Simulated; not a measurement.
Si+, 13 electrons, occupied as [Ne] 3s2 4f1 (not the ground configuration).

Calculated with a radial shooting solver on a logarithmic mesh with Libxc functionals: Dirac Kohn-Sham, XLYP, spin-unpolarised, spherical densities, point nucleus; open shells are shared between the two j in proportion to 2j + 1.

Energy parts (eV):
total: -7874.158
kinetic: 7898.429
electron-nucleus: -18587.330
Hartree: 3372.089
exchange-correlation: -557.346

Orbitals (lengths in bohr, moments of r in powers of bohr):
orbital      occ.  eigenvalue (eV)    <r^2>  small-component weight
1s1/2           2        -1806.189  0.01667                2.46e-03
2s1/2           2        -157.1957   0.3851                3.49e-04
2p1/2           2        -113.9106   0.3610                3.28e-04
2p3/2           4        -113.2578   0.3639                3.27e-04
3s1/2           2         -25.0162    4.378                5.41e-05
4f5/2    0.428571          -2.3523    84.52                3.62e-06
4f7/2    0.571429          -2.3523    84.52                3.62e-06

The highest occupied level is 4f7/2 at -2.352 eV. The density falls to 0.001 e/bohr^3 at r = 3.51 bohr.

The calculation behind this took 0.17 s (wall time) on one thread (processor not recorded).
